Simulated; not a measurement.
Cost and result up the ladder for MnCl tetraethynylporphyrin (C₂₈H₁₂ClMnN₄) (46 atoms). Total charge 0; quintet. Geometry: PBE-D4/def2-SVP.

Cartesian coordinates in Å:
```
C 3.610 4.777 -1.245
C 2.889 3.821 -0.982
C 2.047 2.711 -0.675
C 0.649 2.908 -0.698
C 0.031 4.174 -1.004
C -1.323 3.977 -0.931
C -1.520 2.593 -0.580
N -0.308 1.952 -0.430
C -2.793 2.007 -0.411
C -3.943 2.826 -0.614
C -4.931 3.532 -0.789
C -2.991 0.655 -0.054
C -4.292 0.065 0.134
C -4.083 -1.247 0.470
C -2.656 -1.446 0.484
N -1.998 -0.274 0.174
C -2.045 -2.683 0.788
C -2.888 -3.796 1.082
C -3.612 -4.752 1.336
C -0.647 -2.879 0.817
C -0.029 -4.140 1.141
C 1.326 -3.943 1.066
C 1.522 -2.564 0.697
N 0.310 -1.920 0.558
C 2.795 -1.979 0.521
C 3.946 -2.801 0.707
C 4.936 -3.507 0.868
C 2.993 -0.625 0.173
C 4.294 -0.030 0.007
C 4.085 1.283 -0.327
C 2.658 1.477 -0.363
N 2.000 0.307 -0.046
H 4.246 5.620 -1.481
H 0.583 5.089 -1.242
H -2.134 4.694 -1.094
H -5.801 4.153 -0.947
H -5.238 0.605 0.020
H -4.818 -2.027 0.693
H -4.251 -5.596 1.557
H -0.580 -5.052 1.393
H 2.136 -4.657 1.243
H 5.809 -4.130 1.007
H 5.240 -0.565 0.137
H 4.821 2.067 -0.534
Mn -0.004 -0.055 -0.212
Cl -0.042 -0.623 -2.412
```

The program on 4 threads of AMD EPYC 7R13 on a shared host and a share (37 GiB) of an NVIDIA H100 80GB HBM3. Times are rough, and most runs start from the orbitals of an earlier one. PBE0-D4/def2-TZVP serves as the yardstick here, not as an exact answer. Differences are given only for rows in sets of like size (and for xTB, whose basis is part of the method), since another set adds its own error. Binding counts from free atoms at the same level (C triplet, N quartet, H doublet, Mn sextet, Cl doublet; other spins of the atoms weren't run), without zero-point energy or a counterpoise term.

The 6-31G sets use Cartesian d functions. B3LYP takes the VWN-RPA correlation. Single mean-field runs in def2-SVP, def2-TZVP are fitted with def2-universal-jkfit.

Run but left out: HF/STO-3G, HF/6-31G, MP2/def2-SVP (⟨S²⟩ 8.86 to 10.95, where a pure state has 6.00).

```json
{"level": "PBE-D4/def2-SVP", "functions": "557", "wall time": "10 s"}
{"level": "PBE0-D4/def2-SVP", "functions": "557", "wall time": "14 s"}
{"level": "PBE-D4/def2-TZVP", "functions": "1146", "wall time": "15 s"}
{"level": "B3LYP-D4/6-31G", "functions": "354", "wall time": "16 s"}
{"level": "BLYP-D4/def2-TZVP", "functions": "1146", "wall time": "19 s"}
{"level": "B3LYP-D4/def2-TZVP", "functions": "1146", "wall time": "22 s"}
{"level": "r2SCAN-D4/def2-TZVP (with forces)", "functions": "1146", "wall time": "28 s"}
{"level": "PBE0-D4/def2-TZVP (with forces)", "functions": "1146", "wall time": "33 s"}
```

Problem. Estimate what each level gives for the binding energy per atom (eV).

Solution. 
```tsv
level	binding energy per atom (eV)	difference from PBE0-D4/def2-TZVP (eV)
PBE-D4/def2-SVP	5.90	–
PBE0-D4/def2-SVP	5.70	–
PBE-D4/def2-TZVP	5.79	0.20
B3LYP-D4/6-31G	5.35	–
BLYP-D4/def2-TZVP	5.56	-0.04
B3LYP-D4/def2-TZVP	5.48	-0.11
r2SCAN-D4/def2-TZVP (with forces)	5.54	-0.06
PBE0-D4/def2-TZVP (with forces)	5.59	0.00
```
